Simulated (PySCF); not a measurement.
# Cost of response and excited-state runs on `[C@H]1(C#C)C=CC(=O)NC1`, C7H7NO

Cartesian coordinates in Å; atom numbers follow the order of the lines, from 1:
```xyz
16

C     3.2102    0.2345   -0.2862
C     2.1000    0.0563    0.1221
C     0.7432   -0.1411    0.5976
C     0.0216    1.1678    0.7817
C    -1.2989    1.2400    0.6773
C    -2.1320    0.0438    0.4149
O    -3.3347    0.0135    0.5869
N    -1.4378   -1.0519    0.0111
C    -0.0511   -1.0101   -0.3883
H     4.1887    0.3815   -0.6339
H     0.7888   -0.6471    1.5734
H     0.6260    2.0303    1.0234
H    -1.8417    2.1596    0.8303
H    -1.9888   -1.8556   -0.2520
H     0.0513   -0.5858   -1.3991
H     0.3477   -2.0268   -0.4031
```

PySCF with density fitting, on 1 thread of an Arm Neoverse V2, shared host. Command: `OMP_NUM_THREADS=1 python excited_run.py task.json out`

Q: How long does this run take, and how much memory?
- excited states, LC-wPBE/def2-SVPD; Tamm-Dancoff; spin-orbit couplings; 8 states; 4 triplets; quadratic response for 4 states; writes grids

A: 
```
           run              level  basis functions  wall time  peak memory (GiB)
excited states  LC-wPBE/def2-SVPD              239       84 s               0.97
```
Times from a shared host are rough.
